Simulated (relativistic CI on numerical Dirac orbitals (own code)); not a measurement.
## Calculated levels, Fm26+

These numbers are calculated, not measured: Dirac-Coulomb-Breit CI, orbitals from a KLI potential per configuration, model QED (radiative potential, 1s self-energy scaled to tabulated hydrogen-like ionisation energies), unscaled Slater integrals (own radial code, finite nucleus).

Configuration list (outside the closed core [Kr] 4d10 4f14): 5s2 5p6 5d6, 5s2 5p6 5d5 5f, 5s2 5p5 5d7, 5s2 5p6 5d5 6s, 5s2 5p6 5d5 5g, 5s 5p6 5d7, 5s2 5p5 5d6 5f, 5s2 5p6 5d5 6p, 5s2 5p6 5d4 5f 6s, 5s2 5p5 5d6 5g, 5s 5p6 5d6 5f, 5s2 5p6 5d4 6s 6p, 5s2 5p6 5d5 7s, 5s 5p6 5d6 6s, 5p6 5d7 6p, 5s2 5p6 5d4 6s2, 5s2 5p6 5d3 5f 6s2, 5s2 5p6 5d3 5g 6s2, 5s2 5p5 5d4 5f 6s2, 5p6 5d8, 5p5 5d9, 5p5 5d8 5f. Double excitations out of closed p, d and f shells are left out; levels of such configurations are missing from the list, as are those of other unlisted configurations, and high levels can miss mixing partners. These lack a partner that the ground configuration has and come out too high: 5s2 5p5 5d6 5g.

The lowest level is 5s2 5p6 5d6 3F_4, with 40 % of that term; Hund's rules for 5s2 5p6 5d6 give 5D with J = 4, of which the calculation keeps J, while another term leads.

| No. | Configuration | Term | J | E (cm⁻¹) | % | Lifetime (s) | jj configuration (%) |
| --- | --- | --- | --- | --- | --- | --- | --- |
| 1 | 5s2 5p6 5d6 | 3F | 4 | 0 | 40 |  | 5d5/2^2 (97) |
| 2 | 5s2 5p6 5d6 | 3P | 2 | 17184 | 38 | 1.65e+02 | 5d5/2^2 (96) |
| 3 | 5s2 5p6 5d6 | 3P | 0 | 60327 | 53 | 4.60e-01 | 5d5/2^2 (91) |
| 4 | 5s2 5p6 5d6 | 5D | 3 | 126902 | 63 | 1.88e-05 | 5d3/2^3 5d5/2^3 (96) |
| 5 | 5s2 5p6 5d6 | 5D | 4 | 130696 | 44 | 2.03e-05 | 5d3/2^3 5d5/2^3 (96) |
| 6 | 5s2 5p6 5d6 | 5D | 1 | 138860 | 47 | 1.68e-05 | 5d3/2^3 5d5/2^3 (97) |
| 7 | 5s2 5p6 5d6 | 3G | 5 | 148694 | 60 | 8.86e-05 | 5d3/2^3 5d5/2^3 (99) |
| 8 | 5s2 5p6 5d6 | 3H | 6 | 149502 | 65 | 1.38e-01 | 5d3/2^3 5d5/2^3 (99) |
| 9 | 5s2 5p6 5d6 | 3F | 2 | 164572 | 48 | 2.95e-05 | 5d3/2^3 5d5/2^3 (96) |
| 10 | 5s2 5p6 5d6 | 3D | 3 | 167674 | 30 | 4.21e-05 | 5d3/2^3 5d5/2^3 (98) |
| 11 | 5s2 5p6 5d6 | 3P | 0 | 186210 | 67 | 4.80e-04 | 5d3/2^3 5d5/2^3 (89) |
| 12 | 5s2 5p6 5d6 | 3P | 1 | 196650 | 64 | 4.14e-05 | 5d3/2^3 5d5/2^3 (96) |
| 13 | 5s2 5p6 5d6 | 1G | 4 | 199055 | 43 | 4.52e-04 | 5d3/2^3 5d5/2^3 (95) |
| 14 | 5s2 5p6 5d6 | 3D | 2 | 199286 | 32 | 1.12e-04 | 5d3/2^3 5d5/2^3 (91) |
| 15 | 5s2 5p6 5d6 | 3F | 3 | 202897 | 56 | 5.57e-05 | 5d3/2^3 5d5/2^3 (99) |
| 16 | 5s2 5p6 5d6 | 5D | 2 | 270312 | 61 | 8.09e-06 | 5d3/2^2 5d5/2^4 (96) |
| 17 | 5s2 5p6 5d6 | 5D | 0 | 278347 | 62 | 7.30e-06 | 5d3/2^2 5d5/2^4 (96) |
| 18 | 5s2 5p6 5d6 | 3H | 4 | 284543 | 41 | 9.83e-06 | 5d3/2^2 5d5/2^4 (98) |
| 19 | 5s2 5p6 5d6 | 5D | 3 | 290301 | 29 | 1.07e-05 | 5d3/2^2 5d5/2^4 (94) |
| 20 | 5s2 5p6 5d6 | 3H | 5 | 293471 | 60 | 1.76e-05 | 5d3/2^2 5d5/2^4 (99) |
| 21 | 5s2 5p6 5d6 | 1I | 6 | 302016 | 65 | 2.81e-05 | 5d3/2^2 5d5/2^4 (99) |
| 22 | 5s2 5p6 5d6 | 3F | 3 | 307464 | 43 | 1.58e-05 | 5d3/2^2 5d5/2^4 (98) |
| 23 | 5s2 5p6 5d6 | 3D | 1 | 312209 | 49 | 1.27e-05 | 5d3/2^2 5d5/2^4 (95) |
| 24 | 5s2 5p6 5d6 | 1G | 4 | 318753 | 52 | 1.93e-05 | 5d3/2^2 5d5/2^4 (96) |
| 25 | 5s2 5p6 5d6 | 3F | 2 | 321208 | 34 | 1.71e-05 | 5d3/2^2 5d5/2^4 (96) |
| 26 | 5s2 5p6 5d6 | 3F | 2 | 349552 | 66 | 1.05e-05 | 5d3/2^2 5d5/2^4 (97) |
| 27 | 5s2 5p6 5d6 | 3F | 4 | 356430 | 63 | 1.64e-05 | 5d3/2^2 5d5/2^4 (97) |
| 28 | 5s2 5p6 5d6 | 1D | 2 | 395396 | 78 | 1.73e-05 | 5d3/2^2 5d5/2^4 (96) |
| 29 | 5s2 5p6 5d6 | 3P | 1 | 431356 | 62 | 4.49e-06 | 5d3/2 5d5/2^5 (98) |
| 30 | 5s2 5p6 5d6 | 1S | 0 | 435306 | 78 | 1.15e-05 | 5d3/2^2 5d5/2^4 (92) |
| 31 | 5s2 5p6 5d6 | 1G | 4 | 459427 | 39 | 6.51e-06 | 5d3/2 5d5/2^5 (97) |
| 32 | 5s2 5p6 5d6 | 3P | 2 | 471161 | 32 | 6.90e-06 | 5d3/2 5d5/2^5 (96) |
| 33 | 5s2 5p6 5d6 | 3F | 3 | 474458 | 39 | 7.52e-06 | 5d3/2 5d5/2^5 (97) |
| 34 | 5s2 5p6 5d6 | 3P | 0 | 609491 | 59 | 3.42e-06 | 5d5/2^6 (95) |
| 35 | 5p5 5d7(4F) | 5G° | 6 | 1139428 | 66 | 2.46e-10 | 5p3/2^3 5d5/2^3 (93) |
| 36 | 5p5 5d7(2G) | 3G° | 5 | 1155180 | 41 | 6.08e-11 | 5p3/2^3 5d5/2^3 (91) |
| 37 | 5p5 5d7(2P) | 3D° | 3 | 1157920 | 50 | 9.97e-11 | 5p3/2^3 5d5/2^3 (91) |
| 38 | 5p5 5d7(2D) | 3P° | 0 | 1158825 | 57 | 2.39e-10 | 5p3/2^3 5d5/2^3 (96) |
| 39 | 5p5 5d7(2P) | 3P° | 2 | 1179951 | 29 | 3.93e-11 | 5p3/2^3 5d5/2^3 (79) |
| 40 | 5p5 5d7(2D) | 3F° | 4 | 1183511 | 34 | 4.06e-11 | 5p3/2^3 5d5/2^3 (72) |
| 41 | 5p5 5d7(2D) | 3F° | 4 | 1203941 | 37 | 7.79e-11 | 5p3/2^3 5d5/2^3 (69) |
| 42 | 5p5 5d7(2D) | 3P° | 2 | 1204483 | 33 | 1.12e-10 | 5p3/2^3 5d5/2^3 (89) |
| 43 | 5p5 5d7(2P) | 3D° | 3 | 1206462 | 17 | 2.79e-11 | 5d5/2 5f5/2 (44) |
| 44 | 5p5 5d7(2D) | 3P° | 1 | 1213600 | 18 | 2.32e-11 | 5p3/2^3 5d5/2^3 (41) |
| 45 | 5d5(2F) 5f | 3F° | 2 | 1235607 | 24 | 8.04e-10 | 5d5/2 5f5/2 (87) |
| 46 | 5p5 5d7(2D) | 3D° | 3 | 1235980 | 40 | 2.94e-11 | 5p3/2^3 5d5/2^3 (81) |
| 47 | 5d5(2F) 5f | 3H° | 4 | 1236226 | 18 | 3.36e-11 | 5d5/2 5f5/2 (63) |
| 48 | 5s2 5p6 5d5 5f | 3G° | 5 | 1242992 | 16 | 1.37e-10 | 5d5/2 5f5/2 (78) |
| 49 | 5d5(4P) 5f | 5D° | 0 | 1249750 | 41 | 4.08e-09 | 5d5/2 5f5/2 (85) |
| 50 | 5s2 5p5 5d7 | 3D° | 3 | 1250908 | 14 | 1.36e-11 | 5d5/2 5f5/2 (43) |
| 51 | 5p5 5d7(2D) | 3D° | 1 | 1261154 | 27 | 3.00e-11 | 5p3/2^3 5d5/2^3 (74) |
| 52 | 5d5(4P) 5f | 5D° | 1 | 1274207 | 26 | 1.24e-11 | 5d5/2 5f5/2 (41) |
| 53 | 5d5(4P) 5f | 5G° | 6 | 1274972 | 31 | 5.49e-08 | 5d5/2 5f7/2 (88) |
| 54 | 5d5(2D) 5f | 3F° | 4 | 1279007 | 18 | 1.40e-11 | 5d5/2 5f7/2 (67) |
| 55 | 5p5 5d7(4F) | 5G° | 5 | 1281448 | 60 | 1.00e-10 | 5p3/2^3 5d3/2^3 5d5/2^4 (93) |
| 56 | 5p5 5d7(2G) | 3H° | 6 | 1295552 | 49 | 1.14e-10 | 5p3/2^3 5d3/2^3 5d5/2^4 (91) |
| 57 | 5p5 5d7(4F) | 3D° | 2 | 1296386 | 30 | 3.08e-11 | 5p3/2^3 5d3/2^3 5d5/2^4 (65) |
| 58 | 5p5 5d7(4F) | 5F° | 4 | 1297092 | 30 | 5.51e-11 | 5p3/2^3 5d3/2^3 5d5/2^4 (84) |
| 59 | 5p5 5d7(4P) | 3D° | 3 | 1304034 | 25 | 4.68e-11 | 5p3/2^3 5d3/2^3 5d5/2^4 (81) |
| 60 | 5d5(4P) 5f | 5D° | 2 | 1305080 | 14 | 1.35e-11 | 5d5/2 5f7/2 (44) |
| 61 | 5p5 5d7(4P) | 5D° | 4 | 1305667 | 37 | 4.21e-11 | 5p3/2^3 5d3/2^3 5d5/2^4 (79) |
| 62 | 5p5 5d7(4P) | 3P° | 1 | 1307333 | 44 | 4.88e-11 | 5p3/2^3 5d3/2^3 5d5/2^4 (84) |
| 63 | 5p5 5d7(4F) | 5D° | 3 | 1307761 | 12 | 2.15e-11 | 5p3/2^3 5d3/2^3 5d5/2^4 (51) |
| 64 | 5s2 5p6 5d5 5f | 3G° | 5 | 1307824 | 16 | 9.38e-12 | 5d5/2 5f7/2 (49) |
| 65 | 5s2 5p6 5d5 5f | 3G° | 3 | 1311417 | 16 | 1.47e-11 | 5p3/2^3 5d3/2^3 5d5/2^4 (28) |
| 66 | 5p5 5d7(2G) | 3F° | 2 | 1315797 | 15 | 3.28e-11 | 5p3/2^3 5d3/2^3 5d5/2^4 (76) |
| 67 | 5p5 5d7(2F) | 3F° | 4 | 1318544 | 26 | 5.74e-11 | 5p3/2^3 5d3/2^3 5d5/2^4 (84) |
| 68 | 5p5 5d7(4F) | 5D° | 0 | 1319310 | 31 | 2.41e-11 | 5p3/2^3 5d3/2^3 5d5/2^4 (50) |
| 69 | 5p5 5d7(2H) | 3H° | 5 | 1321090 | 34 | 3.04e-11 | 5p3/2^3 5d3/2^3 5d5/2^4 (75) |
| 70 | 5d5(4P) 6s | 5P | 3 | 1330633 | 28 | 3.41e-08 | 5d5/2 6s (94) |

Energies count from the lowest computed level; ° marks odd parity; lifetimes are radiative, by E1, M1, E2, M2, E3 decay to levels of this space only. Percentages are summed over parent terms; the parents shown are those of the largest component, closed shells are left out there. Filled j subshells are mostly left out of the jj labels.

The mean weight of the leading LS term, summed over parents, in these 70 levels is 41 %, and that of the leading jj configuration (from the same eigenvectors) 84 %, so jj coupling describes them better and the LS labels are nominal.

At this charge energies of transitions that change n are usually good to better than 1 %, and those within a shell (Δn = 0) to a few per cent. Terms inside the open d or f shell come out 10 to 20 % too wide with unscaled integrals.

LS names give the leading component of a level, which can be under half, so a name can repeat, a term be missing and a line seem to break the LS rules.

Timing: the run behind this needed 14 s on one thread of Arm Neoverse V2. The host was shared, so the time is rough.
